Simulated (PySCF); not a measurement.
Compound: C₄H₁₃NOSi.
SMILES with atom numbers: `[CH3:1][CH2:2][O:3][Si@H:4]([NH2:5])[CH2:6][CH3:7]` (hydrogens: H8, H9, H10 on C1; H11, H12 on C2; H13 on Si4; H14, H15 on N5; H16, H17 on C6; H18, H19, H20 on C7)

Method used: PySCF 2.14.0, PBE0-D3(BJ)/def2-SVP geometry optimisation, gas phase.

Question: Give the optimised bond lengths and angles.

Answer: 
```csv
bond,length (Å)
C1–C2,1.516
C2–O3,1.404
O3–Si4,1.674
Si4–N5,1.721
Si4–C6,1.878
C6–C7,1.526
"C1–H8, C1–H9, C1–H10",1.101
C2–H11,1.104
C2–H12,1.107
Si4–H13,1.490
"N5–H14, N5–H15",1.011
C6–H16,1.106
C6–H17,1.104
"C7–H18, C7–H19, C7–H20",1.101
```

Bonds in one row agree within 0.01 Å and their mean is given. A selection of angles:
```csv
angle,degrees
C2–C1–H8,110.4
C2–C1–H9,111.3
H8–C1–H9,107.9
C1–C2–O3,112.2
C1–C2–H11,109.5
C1–C2–H12,110.1
O3–C2–H11,107.7
O3–C2–H12,110.4
H11–C2–H12,106.6
C2–O3–Si4,125.1
O3–Si4–N5,112.5
O3–Si4–C6,111.7
O3–Si4–H13,102.5
N5–Si4–C6,107.1
N5–Si4–H13,111.6
C6–Si4–H13,111.5
Si4–N5–H14,123.2
H14–N5–H15,112.5
Si4–C6–C7,113.9
Si4–C6–H16,108.1
Si4–C6–H17,107.7
C7–C6–H16,110.4
C7–C6–H17,110.6
H16–C6–H17,105.7
C6–C7–H18,111.3
H18–C7–H19,107.7
```

Dihedral angles: C1–C2–O3–Si4 96° (anticlinal); C2–O3–Si4–N5 43° (synclinal); O3–Si4–C6–C7 -53° (synclinal).

N5 (silicon-bound nitrogen) is planar (angles 123.9°, 123.2° and 112.5°, sum 359.7°, 0.04 Å off the plane of its three neighbours). Si4 (oxygen-bound silicon) is distorted tetrahedral (angles from 102.5° to 112.5°). Of the pairs four or more bonds apart, N5···H12 is among the closest relative to their van der Waals radii: 2.80 Å, 102 % of the sum of Bondi's values.

Point group: C1 (no symmetry element, even within 0.4 Å). Not checked by PBE0-D3(BJ)/def2-SVP frequencies. The numbers are those of one conformer (C1–C2–O3–Si4 96°, C2–O3–Si4–N5 43°, O3–Si4–N5–H -108° and 65°, O3–Si4–C6–C7 -53°).

The PBE0-D3(BJ)/def2-SVP geometry optimisation behind this (20 atoms in its input) took 4.3 min (wall time) on one thread of Arm Neoverse V2, with a peak memory of 0.7 GiB. The host was shared, so the time is rough.
